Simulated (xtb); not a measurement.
xtb input (GFN1-xTB):

```bash
xtb mol.xyz --gfn 1 --sp --chrg 0 --uhf 0
```
mol.xyz:
```
20

C      1.31463634    -1.59516466     0.05759038
N      1.15505063    -0.17423784    -0.20703866
C      2.39988695     0.57192709    -0.25000732
C      0.03237531     0.52445746     0.20840533
O      0.10239062     1.65865685     0.65910576
N     -1.17473361    -0.14461279     0.08033597
C     -2.33391866     0.49671331     0.67465636
C     -1.47310665    -0.97194415    -1.07769059
H      1.66319896    -2.12785780    -0.83175322
H      2.05110057    -1.74935198     0.85470391
H      0.37515524    -2.03083296     0.38229896
H      2.20602653     1.58876516    -0.57777349
H      2.88533960     0.61667382     0.73207523
H      3.07885841     0.08555013    -0.95283805
H     -3.08980703    -0.26291016     0.88235993
H     -2.04710689     0.98562234     1.60076605
H     -2.76995660     1.25245041     0.01066462
H     -1.91355276    -1.92769943    -0.77981648
H     -0.57237715    -1.16402465    -1.65184971
H     -2.18746270    -0.45961955    -1.73248997
```

Output:

```
           -------------------------------------------------
          |                Calculation Setup                |
           -------------------------------------------------

           -------------------------------------------------
          |                 G F N 1 - x T B                 |
           -------------------------------------------------

        Reference                      10.1021/acs.jctc.7b00118
      * Hamiltonian:
        H0-scaling (s, p, d)           1.850000    2.250000    2.000000
        zeta-weighting                 0.000000
      * Dispersion:
        s8                             2.400000
        a1                             0.630000
        a2                             5.000000
        s9                             0.000000
      * Repulsion:
        kExp                           1.500000
        rExp                           1.000000
      * Coulomb:
        alpha                          2.000000
        third order                    atomic
        anisotropic                    false
      * Halogen bond correction:
        rad-scale                      1.300000
        damping                        0.440000

          ...................................................
          :                      SETUP                      :
          :.................................................:
          :  # basis functions                  56          :
          :  # atomic orbitals                  56          :
          :  # shells                           40          :
          :  # electrons                        48          :
          :  # halogen bonds                     0          :
          :  max. iterations                   250          :
          :  Hamiltonian                  GFN1-xTB          :
          :  restarted?                      false          :
          :  GBSA solvation                  false          :
          :  PC potential                    false          :
          :  electronic temp.          300.0000000     K    :
          :  accuracy                    1.0000000          :
          :  -> integral cutoff          0.2500000E+02      :
          :  -> integral neglect         0.1000000E-07      :
          :  -> SCF convergence          0.1000000E-05 Eh   :
          :  -> wf. convergence          0.2000000E-04 e    :
          :  Broyden damping             0.4000000          :
          :  net charge                          0          :
          :  unpaired electrons                  0          :
          ...................................................

 iter      E             dE          RMSdq      gap      omega  full diag
   1    -28.3254138 -0.283254E+02  0.760E+00    5.08       0.0  T
   2    -28.4228640 -0.974502E-01  0.459E+00    4.75       1.0  T
   3    -28.4185621  0.430195E-02  0.128E+00    5.05       1.0  T
   4    -28.4285222 -0.996011E-02  0.191E-01    4.78       1.0  T
   5    -28.4288641 -0.341943E-03  0.226E-02    4.84       1.0  T
   6    -28.4288719 -0.780828E-05  0.392E-03    4.83       5.7  T
   7    -28.4288721 -0.196903E-06  0.583E-04    4.83      38.4  T
   8    -28.4288721 -0.225956E-08  0.413E-04    4.83      54.1  T
   9    -28.4288721 -0.257806E-08  0.823E-05    4.83     271.5  T
  10    -28.4288721 -0.402380E-10  0.137E-05    4.83    1627.4  T

   *** convergence criteria satisfied after 10 iterations ***

         #    Occupation            Energy/Eh            Energy/eV
      -------------------------------------------------------------
         1        2.0000           -0.7860113             -21.3885
       ...           ...                  ...                  ...
        18        2.0000           -0.5180013             -14.0955
        19        2.0000           -0.5057407             -13.7619
        20        2.0000           -0.5009657             -13.6320
        21        2.0000           -0.4979872             -13.5509
        22        2.0000           -0.4412525             -12.0071
        23        2.0000           -0.4114179             -11.1952
        24        2.0000           -0.3955467             -10.7634 (HOMO)
        25                         -0.2178863              -5.9290 (LUMO)
        26                         -0.1471201              -4.0033
        27                         -0.1347234              -3.6660
        28                         -0.1296432              -3.5278
        29                         -0.1229615              -3.3460
       ...                                ...                  ...
        56                          0.6807888              18.5252
      -------------------------------------------------------------
                  HL-Gap            0.1776604 Eh            4.8344 eV
             Fermi-level           -0.3067165 Eh           -8.3462 eV

 SCC (total)                   0 d,  0 h,  0 min,  0.020 sec
 SCC setup                      ...        0 min,  0.000 sec (  0.430%)
 Dispersion                     ...        0 min,  0.000 sec (  0.307%)
 classical contributions        ...        0 min,  0.000 sec (  0.102%)
 integral evaluation            ...        0 min,  0.008 sec ( 37.455%)
 iterations                     ...        0 min,  0.004 sec ( 18.966%)
 molecular gradient             ...        0 min,  0.009 sec ( 41.929%)
 printout                       ...        0 min,  0.000 sec (  0.763%)

         :::::::::::::::::::::::::::::::::::::::::::::::::::::
         ::                     SUMMARY                     ::
         :::::::::::::::::::::::::::::::::::::::::::::::::::::
         :: total energy             -28.130282063118 Eh    ::
         :: gradient norm              0.025015940157 Eh/a0 ::
         :: HOMO-LUMO gap              4.834384513761 eV    ::
         ::.................................................::
         :: SCC energy               -28.428872109892 Eh    ::
         :: -> electrostatic           0.087327760771 Eh    ::
         :: repulsion energy           0.306903942013 Eh    ::
         :: dispersion energy         -0.008313895239 Eh    ::
         :: halogen bond corr.         0.000000000000 Eh    ::
         :: add. restraining           0.000000000000 Eh    ::
         :: total charge              -0.000000000000 e     ::
         :::::::::::::::::::::::::::::::::::::::::::::::::::::

           -------------------------------------------------
          |                Property Printout                |
           -------------------------------------------------

    * Orbital Energies and Occupations

         #    Occupation            Energy/Eh            Energy/eV
      -------------------------------------------------------------
         1        2.0000           -0.7860113             -21.3885
       ...           ...                  ...                  ...
        12        2.0000           -0.5562461             -15.1362
        13        2.0000           -0.5414187             -14.7328
        14        2.0000           -0.5366088             -14.6019
        15        2.0000           -0.5316698             -14.4675
        16        2.0000           -0.5216355             -14.1944
        17        2.0000           -0.5201594             -14.1543
        18        2.0000           -0.5180013             -14.0955
        19        2.0000           -0.5057407             -13.7619
        20        2.0000           -0.5009657             -13.6320
        21        2.0000           -0.4979872             -13.5509
        22        2.0000           -0.4412525             -12.0071
        23        2.0000           -0.4114179             -11.1952
        24        2.0000           -0.3955467             -10.7634 (HOMO)
        25                         -0.2178863              -5.9290 (LUMO)
        26                         -0.1471201              -4.0033
        27                         -0.1347234              -3.6660
        28                         -0.1296432              -3.5278
        29                         -0.1229615              -3.3460
        30                         -0.0940607              -2.5595
        31                         -0.0900687              -2.4509
        32                         -0.0706022              -1.9212
        33                         -0.0671852              -1.8282
        34                         -0.0564797              -1.5369
        35                         -0.0540334              -1.4703
       ...                                ...                  ...
        56                          0.6807888              18.5252
      -------------------------------------------------------------
                  HL-Gap            0.1776604 Eh            4.8344 eV
             Fermi-level           -0.3067165 Eh           -8.3462 eV

  Mulliken/CM5 charges         n(s)   n(p)   n(d)
     1C     0.05896 -0.02892   0.982  2.959  0.000
     2N    -0.31043 -0.57592   1.443  3.867  0.000
     3C     0.06627 -0.02077   0.979  2.954  0.000
     4C     0.55630  0.71769   0.948  2.495  0.000
     5O    -0.58019 -0.62269   1.725  4.855  0.000
     6N    -0.31043 -0.57592   1.443  3.867  0.000
     7C     0.06627 -0.02077   0.979  2.954  0.000
     8C     0.05896 -0.02892   0.982  2.959  0.000
     9H     0.02457  0.08524   0.975  0.000  0.000
    10H     0.03199  0.09328   0.968  0.000  0.000
    11H     0.03635  0.10500   0.964  0.000  0.000
    12H     0.05351  0.12054   0.946  0.000  0.000
    13H     0.03073  0.09196   0.969  0.000  0.000
    14H     0.02001  0.08209   0.980  0.000  0.000
    15H     0.02001  0.08209   0.980  0.000  0.000
    16H     0.05351  0.12054   0.946  0.000  0.000
    17H     0.03073  0.09196   0.969  0.000  0.000
    18H     0.02457  0.08524   0.975  0.000  0.000
    19H     0.03635  0.10500   0.964  0.000  0.000
    20H     0.03199  0.09328   0.968  0.000  0.000

Wiberg/Mayer (AO) data.
largest (>0.10) Wiberg bond orders for each atom

 ---------------------------------------------------------------------------
     #   Z sym  total        # sym  WBO       # sym  WBO       # sym  WBO
 ---------------------------------------------------------------------------
     1   6 C    3.966 --     9 H    0.987    11 H    0.984    10 H    0.981
                             2 N    0.958
     2   7 N    3.243 --     4 C    1.116     3 C    0.962     1 C    0.958
                             5 O    0.119
     3   6 C    3.959 --    14 H    0.990    12 H    0.982    13 H    0.982
                             2 N    0.962
     4   6 C    3.910 --     5 O    1.581     6 N    1.116     2 N    1.116
     5   8 O    1.897 --     4 C    1.581     6 N    0.119     2 N    0.119
     6   7 N    3.243 --     4 C    1.116     7 C    0.962     8 C    0.958
                             5 O    0.119
     7   6 C    3.959 --    15 H    0.990    16 H    0.982    17 H    0.982
                             6 N    0.962
     8   6 C    3.966 --    18 H    0.987    19 H    0.984    20 H    0.981
                             6 N    0.958
     9   1 H    1.012 --     1 C    0.987
    10   1 H    1.004 --     1 C    0.981
    11   1 H    1.010 --     1 C    0.984
    12   1 H    1.012 --     3 C    0.982
    13   1 H    1.004 --     3 C    0.982
    14   1 H    1.009 --     3 C    0.990
    15   1 H    1.009 --     7 C    0.990
    16   1 H    1.012 --     7 C    0.982
    17   1 H    1.004 --     7 C    0.982
    18   1 H    1.012 --     8 C    0.987
    19   1 H    1.010 --     8 C    0.984
    20   1 H    1.004 --     8 C    0.981
 ---------------------------------------------------------------------------

Topologies differ in total number of bonds
Writing topology from bond orders to xtbtopo.mol

 dipole moment from electron density (au)
     X       Y       Z
  -0.1039  -1.6837  -0.6690  total (Debye):    4.613

           -------------------------------------------------
Note: The following floating-point exceptions are signalling: IEEE_DENORMAL
normal termination of xtb
          | TOTAL ENERGY              -28.130282063118 Eh   |
          | GRADIENT NORM               0.025015940157 Eh/α |
          | HOMO-LUMO GAP               4.834384513761 eV   |
           -------------------------------------------------

------------------------------------------------------------------------
------------------------------------------------------------------------
 total:
 SCF:
```
